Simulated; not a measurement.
Reaction (redistribution): `CO[SiH2]N[SiH2]Cl` + `N[SiH2][AlH2]` → `N[SiH2]N[SiH2]Cl` + `CO[SiH2][AlH2]`

Calculated with an electronic-structure code (gas phase, PBE0-D4/def2-TZVP geometries, no zero-point term in ΔE). CCSD(T)/CBS adds triple-zeta CCSD(T) − MP2 to the extrapolated MP2 energy (def2 sets, frozen cores). DFT in def2-TZVPP. B3LYP here is the variant with VWN-RPA as its local correlation; programs differ in this. Each species was taken in one conformer, which may not be the lowest.

**Question.** Is it downhill or uphill in electronic energy at CCSD(T)/CBS, and by how much? (Best estimate.)

**Answer.** The calculation gave: Nearly level: ΔE = +2.6 kJ/mol.

**Question.** What do these levels give: PBE-D4, B3LYP, HF/def2-TZVPP, CCSD/def2-TZVPP, SCS-MP2/def2-QZVPP, HF/CBS(def2)? (Estimate.)

**Answer.** The calculation gave: PBE-D4 3.5, B3LYP -0.3, HF/def2-TZVPP -0.9, CCSD/def2-TZVPP 2.2, SCS-MP2/def2-QZVPP 1.7, HF/CBS(def2) -1.1 kJ/mol.

Largest T1 diagnostic among the species: 0.012.

The D4 term adds +3.5 kJ/mol with B3LYP and +2.2 kJ/mol with PBE0; it sums over pairs of atoms, weighted by their polarisabilities, and B3LYP, whose exchange is more repulsive, gets the larger term. In def2-TZVPP, CCSD(T) changes the Hartree–Fock value by +3.8 kJ/mol (the triples alone add +0.7 kJ/mol) and MP2 changes it by +3.7 kJ/mol.

Wall times of runs on species here (9 to 14 atoms): PBE-D4/def2-TZVPP single point (4 runs), 2 to 4 s each on 2 to 4 threads, plus one NVIDIA H100 GPU for one of the runs; CCSD(T)/def2-TZVPP single point (4 runs), 8.5 s to 9.1 min each on 2 to 4 threads, plus one NVIDIA H100 GPU for one of the runs. They ran on various AMD EPYC and Arm Neoverse processors. The hosts and some GPUs were shared with other jobs. The program was a development build.
